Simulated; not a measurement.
Bh+, 106 electrons, occupied as [Rn] 5f14 6d3.75 7s2 7d0.25 (fractional occupations, a model configuration). Calculated with a radial shooting solver on a logarithmic mesh with Libxc functionals: Dirac Kohn-Sham, PBE, spin-unpolarised, spherical densities, finite nucleus; open shells fill j = l - 1/2 first; Fermi nuclear charge, rms radius 5.97 fm (estimated from 0.836 A^(1/3) + 0.57 fm).

Radial electron density D(r) = 4 pi r^2 rho(r):

| r (bohr) | D(r) (e/bohr) |
|---|---|
| 0.000662 | 34.74 |
| 0.0009338 | 51.21 |
| 0.001317 | 73.28 |
| 0.001858 | 101.0 |
| 0.002642 | 133.2 |
| 0.003727 | 163.0 |
| 0.005257 | 182.5 |
| 0.007415 | 183.5 |
| 0.01046 | 168.0 |
| 0.01475 | 157.4 |
| 0.02081 | 177.1 |
| 0.02936 | 210.9 |
| 0.04141 | 203.2 |
| 0.05888 | 176.7 |
| 0.08305 | 208.0 |
| 0.1172 | 195.3 |
| 0.1653 | 146.1 |
| 0.2331 | 166.0 |
| 0.3288 | 100.7 |
| 0.4638 | 64.22 |
| 0.6542 | 57.09 |
| 0.9229 | 31.34 |
| 1.312 | 14.54 |
| 1.851 | 5.766 |
| 2.611 | 2.247 |
| 3.683 | 0.5931 |
| 5.195 | 0.09447 |
| 7.328 | 0.03988 |
| 10.34 | 0.01526 |
| 14.58 | 0.001646 |

D(r) has 5 maxima, at r = 0.00632, 0.0334, 0.0952, 0.228, 0.523 bohr, and minima at 0.0144, 0.0584, 0.165, 0.456 bohr, inside which lie 2.18, 10.63, 30.33, 63.72 electrons.

The run behind this took 0.31 s (wall time) on one thread of Arm Neoverse N1. The host was shared with other jobs.
